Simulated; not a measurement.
Th+, 89 electrons, occupied as [Rn] 6d1.25 7s1.75 (fractional occupations, a model configuration). Method: scalar-relativistic Kohn-Sham, exchange-only PBE, spin-polarised, spherical densities, finite nucleus; open shells are filled with parallel spins first (spin-orbit coupling, left out, can overturn this in heavy ions); Fermi nuclear charge, rms radius 5.7848 fm; computed with a radial shooting solver on a logarithmic mesh with Libxc functionals.

Radial electron density D(r) = 4 pi r^2 rho(r):

```
   r/bohr * D(r) (the largest magnitude, 175, reaches the edge; | marks zero)
0.0006567 |  *
0.0009044 |    *
 0.001236 |       *
 0.001701 |           *
 0.002343 |                 *
 0.003201 |                       *
 0.004408 |                              *
 0.006071 |                                    *
 0.008294 |                                        *
  0.01142 |                                       *
  0.01573 |                                   *
  0.02149 |                                    *
  0.02959 |                                             *
  0.04075 |                                                      *
  0.05567 |                                                  *
  0.07667 |                                           *
   0.1056 |                                                  *
   0.1442 |                                                *
   0.1986 |                                *
   0.2735 |                                   *
   0.3737 |                               *
   0.5146 |              *
   0.7087 |          *
    0.976 |      *
    1.333 |  *
    1.836 | *
    2.529 |*
    3.455 *
    4.758 *
    6.552 *
    8.951 *
```

D(r) has 4 maxima, at r = 0.00898, 0.0438, 0.122, 0.304 bohr, and minima at 0.0179, 0.0773, 0.217 bohr, inside which lie 1.85, 10.88, 30.17 electrons.

Run time: the run behind this took 0.33 s of wall time on one thread (processor not recorded).
